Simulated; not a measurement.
Program: an electronic-structure code.

The input (input.yaml):

```yaml
crystal:
  lattice:
    - [7.000357, 0.0, 0.0]
    - [3.500179, 6.062487, 0.0]
    - [0.0, 0.0, 18.715768]
  atoms:
    - { symbol: Pb, position: [0.1666667, 0.1666667, 0.0534309] }
    - { symbol: Pb, position: [0.6666667, 0.1666667, 0.0534309] }
    - { symbol: Pb, position: [0.1666667, 0.6666667, 0.0534309] }
    - { symbol: Pb, position: [0.6666667, 0.6666667, 0.0534309] }
    - { symbol: Pb, position: [-0.15785132, 0.2995074, 0.1959893] }
    - { symbol: Pb, position: [0.2997509, 0.35738134, 0.19599961] }
    - { symbol: Pb, position: [-0.16656505, 0.83306103, 0.18774821] }
    - { symbol: Pb, position: [0.35796797, 0.84261309, 0.19600745] }
    - { symbol: Pb, position: [0.03871339, -0.05500031, 0.33778697] }
    - { symbol: Pb, position: [0.51627855, 0.03881103, 0.33798187] }
    - { symbol: Pb, position: [-0.05491345, 0.51639102, 0.33774962] }
    - { symbol: Pb, position: [0.49996896, 0.50004202, 0.33565259] }
    - { symbol: O, position: [0.16656989, 0.16677149, 0.36511814] }
basis:
  ecutwfc: 420.0
kpoints:
  mp_grid: { grid: [3, 3, 1] }
hamiltonian:
  xc: lda
scf:
  occupations: { method: fermi_dirac, width: 0.1 }
  lower_state_search: "off"
  max_iter: 58
neb:
  images: 5
  f_tol: 0.05
  initial_path: linear
  max_iterations: 8
  constraints: [{ sites: [0, 1, 2, 3] }]
  final_atoms:
    - { symbol: Pb, position: [0.1666667, 0.1666667, 0.0534309] }
    - { symbol: Pb, position: [0.6666667, 0.1666667, 0.0534309] }
    - { symbol: Pb, position: [0.1666667, 0.6666667, 0.0534309] }
    - { symbol: Pb, position: [0.6666667, 0.6666667, 0.0534309] }
    - { symbol: Pb, position: [-0.14203198, 0.34261308, 0.19600745] }
    - { symbol: Pb, position: [0.333435, 0.33306102, 0.18774821] }
    - { symbol: Pb, position: [-0.20024905, 0.85738133, 0.19599961] }
    - { symbol: Pb, position: [0.34214873, 0.79950739, 0.1959893] }
    - { symbol: Pb, position: [-3.099e-05, 4.201e-05, 0.33565259] }
    - { symbol: Pb, position: [0.4450866, 0.01639101, 0.33774962] }
    - { symbol: Pb, position: [0.0162786, 0.53881102, 0.33798187] }
    - { symbol: Pb, position: [0.53871344, 0.44499968, 0.33778697] }
    - { symbol: O, position: [0.66656994, -0.33322852, 0.36511814] }
  order_check: true
  optimiser: quickmin
```

Launched with:

```bash
$ dft run input.yaml --threads 4 --pin off --max-ram 10240MiB --backend cpu --events-out ev --progress --plain --runs-dir out
```

Problem. Does this input run?

Solution. The program refused the input.

```
Error: YAML parse error: error: line 51 column 14: unknown variant `quickmin`, expected one of quadratic_models, fire, lbfgs
  --> <input>:51:14
   |
49 |     - { symbol: O, position: [0.66656994, -0.33322852, 0.36511814] }
50 |   order_check: true
51 |   optimiser: quickmin
   |              ^ unknown variant `quickmin`, expected one of quadratic_models, fire, lbfgs
52 | checkpoint: { write: ck, compress: false, write_wavefunctions: false, write_ev…
```

The LDA path search behind this (13 atoms in its input) lasted 0.02 s of wall time on 4 threads of Intel Xeon 6975P-C (Granite Rapids). The host was shared, so the time is rough. The program was a development build.
